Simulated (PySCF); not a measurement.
# Electron correlation in Ra(60+) (radium, charge +60)

Starting occupation: [Ar] 3d10. Calculation: PySCF 2.14, in an even-tempered Gaussian basis (17 s from 6.5 bohr⁻², ratio 2.6; 15 p from 8.5 bohr⁻², ratio 2.6; 10 d from 8.5 bohr⁻², ratio 2.6; 5 f from 8.7 bohr⁻², ratio 2.8); X2C-1e with screened-nucleus spin-orbit coupling, Gaussian nucleus. Frozen: [Ar]; 10 electrons correlated; the 96 highest virtual spinors left out.

MP2 pair energies summed by pair of shells (mhartree):

```tsv
pair	energy	share (%)
3d3/2-3d5/2	-190.70	49.6
3d5/2-3d5/2	-135.24	35.2
3d3/2-3d3/2	-58.61	15.2
```

Total MP2 correlation energy: -384.55 mhartree.

The virtual space was cut to 70 spinors, which keep -380.10 of the -384.55 mhartree of MP2 correlation.

| level | correlation energy (mhartree) |
| --- | --- |
| CCSD | -377.25 |
| (T) | -0.10 |
| CCSD(T) | -377.35 |

Diagnostics: T1 = 3.3e-05, largest double amplitude 0.004.

Cost of the coupled-cluster step: 88 s of wall time on 1 thread of Neoverse-V1 (shared host), for 10 occupied and 70 virtual spinors.

At this charge the one-electron X2C treatment keeps the bare 1/r₁₂, with no two-electron picture change or Breit term. The effect here is smaller than on the frozen 1s shell.
